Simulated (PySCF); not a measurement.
Species: C5H10F2OSi.
SMILES: `C[C@@H]1C[SiH2][C@@H](F)[C@@H](F)O1`

A linear-response calculation (PySCF, def2-SVPD basis, gas phase, vertical, core orbitals frozen in the response) gave these numbers; the functional is withheld.

Orbital energies (eV): HOMO-3 -9.50, HOMO-2 -9.12, HOMO-1 -8.74, HOMO -7.94, LUMO 0.22, LUMO+1 0.64, LUMO+2 1.08.

```csv
state,E (eV),f,"main configurations (H = HOMO, L = LUMO)"
S1,7.01,0.0072,H→L (96%)
S2,7.40,0.0020,H→L+1 (95%)
S3,7.82,0.053,H-1→L (89%)
S4,7.97,0.041,H→L+3 (74%)
S5,8.02,0.0051,"H→L+2 (62%), H→L+6 (14%), H→L+3 (12%)"
S6,8.12,0.032,"H→L+4 (39%), H-2→L (36%), H→L+2 (10%)"
```

Triplets (Tamm–Dancoff): T1 6.67 eV, H→L (78%); T2 7.19 eV, H→L+1 (78%), H→L (9%); T3 7.41 eV, H-1→L (78%), H→L+1 (9%); T4 7.59 eV, H→L+3 (42%), H→L+6 (15%), H→L+4 (14%).

Vertical ionisation energy by ΔSCF with the same functional: 9.79 eV. Mean static polarisability: 89.7 au.

Question: Name the functional.
A. PBE
B. wB97X-D
C. HF
D. PBE0

Answer: D. PBE0 is a global hybrid with 25% exact exchange. In this run −ε(HOMO) = 7.94 eV differs from the ΔSCF value by -1.85 eV, and S1 differs from the orbital gap of 8.16 eV by -1.16 eV. The ratio −ε(HOMO)/IP is 0.81. Usual ranges for neutral molecules in this basis: 0.7 to 0.83 with PBE0, 0.5 to 0.7 with PBE, 0.89 to 0.99 with wB97X-D; with Hartree–Fock the ratio is 1 or more (Koopmans' value less the relaxation energy is the ΔSCF value).

Computed with TDDFT PBE0/def2-SVPD, vertical, gas phase, core orbitals frozen in the response (PySCF 2.14.0, density-fitted response routines). Isolated species at its PBE0-D3(BJ)/def2-SVP geometry (one conformer only).

On an Arm Neoverse V1 with one thread, shared host with 32 logical CPUs at a one-minute load of 36, this took 7.8 min (with the writing of density and orbital grids) and 1.2 GiB of memory at its peak.
